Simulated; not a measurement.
Basis sets compared for Cu(PH3)(SMe) (CH₆CuPS). Charge 0, multiplicity 1. Geometry PBE0-D4/def2-SVP. The program on 4 threads of Arm Neoverse V2 on a shared host; times are rough, and most runs start from earlier orbitals.

```xyz
10

Cu    0.472   -0.551    0.346
P     1.112    0.365    2.232
H     1.821    1.596    2.222
H     1.997   -0.356    3.075
H     0.150    0.712    3.217
S    -0.116   -1.517   -1.483
C    -1.184   -0.254   -2.261
H    -2.064   -0.010   -1.647
H    -1.547   -0.663   -3.216
H    -0.641    0.677   -2.483
```

Binding counts from free atoms (Cu doublet, P quartet, H doublet, S triplet, C triplet) in the same basis, without a counterpoise term.

| level | functions | energy (Eh) | HOMO (eV) | LUMO (eV) | binding per atom (eV) | wall time |
| --- | --- | --- | --- | --- | --- | --- |
| PBE-D4/def2-SVP | 111 | -2420.6776 | -3.92 | -1.23 | 3.19 | 0.9 s |
| PBE-D4/def2-TZVP (with forces) | 186 | -2421.2412 | -4.30 | -1.71 | 3.16 | 2 s |
| r2SCAN-D4/def2-TZVP | 186 | -2421.7761 | -4.46 | -1.51 | 3.14 | 3.5 s |
| PBE0-D4/def2-SVP | 111 | -2420.7540 | -4.95 | -0.40 | 3.11 | 1.3 s |
| PBE0-D4/def2-TZVP | 186 | -2421.3024 | -5.28 | -0.88 | 3.10 | 2.5 s |

Problem. Estimate the rows for PBE-D4/def2-TZVPD, r2SCAN-D4/def2-TZVPD, PBE0-D4/def2-TZVPD.

Solution. 
```tsv
level	functions	energy (Eh)	HOMO (eV)	LUMO (eV)	binding per atom (eV)	wall time
PBE-D4/def2-TZVPD	228	-2421.2450	-4.44	-1.88	3.17	2.3 s
r2SCAN-D4/def2-TZVPD	228	-2421.7790	-4.57	-1.66	3.15	4.9 s
PBE0-D4/def2-TZVPD	228	-2421.3054	-5.39	-1.09	3.10	3.4 s
```
